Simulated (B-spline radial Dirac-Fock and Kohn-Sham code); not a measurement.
## Radiative decay of the M4 hole in Cf⁷⁺

System: the Cf⁷⁺ ion, [Rn] 5f5.

Input file task.json (cfg lists n, l and occupation; rrms is the nuclear radius in fm):

```json
{"items": [{
  "Z": 98,
  "q": 7,
  "cfg": [[1, 0, 2], [2, 0, 2], [2, 1, 6], [3, 0, 2], [3, 1, 6], [3, 2, 10], [4, 0, 2], [4, 1, 6], [4, 2, 10], [4, 3, 14], [5, 0, 2], [5, 1, 6], [5, 2, 10], [5, 3, 5], [6, 0, 2], [6, 1, 6]],
  "A": 251,
  "rrms": 5.8435,
  "do": ["binding", "quiet", "decay"],
  "holes": ["K", "L1", "L2", "L3", "M1", "M2", "M3", "M4", "M5", "N1", "N2", "N3", "N4", "N5", "N6", "N7"]
}]}
```

Run with: `python xray_run.py task.json out`

Model: one-electron (LDA, Dirac) transition rates at Dirac-Fock energies. Program: a radial atomic solver.

| line | multipole | energy (eV) | rate (s⁻¹) | share (%) |
| --- | --- | --- | --- | --- |
| M4-N2 | E1 | 2856.6 | 1.65e+13 | 3.99 |
| M4-N3 | E1 | 3190.0 | 1.32e+12 | 0.318 |
| M4-N6 | E1 | 3948.9 | 3.73e+14 | 90.0 |
| M4-O2 | E1 | 4147.7 | 4.06e+12 | 0.979 |
| M4-O3 | E1 | 4232.3 | 3.31e+11 | 0.0797 |
| M4-P2 | E1 | 4475.9 | 8.99e+11 | 0.217 |
| M4-O6 | E1 | 4496.3 | 1.83e+13 | 4.40 |

The listed lines hold 99.9 % of the radiative rate. The radiative width is 0.273 eV in the length form and 0.275 eV in the velocity form; the two differ because the transition energies are not eigenvalue differences of the potential that gave the orbitals.

Values without a named source are computed, but for edge energies of neutral atoms, which are taken from tables.
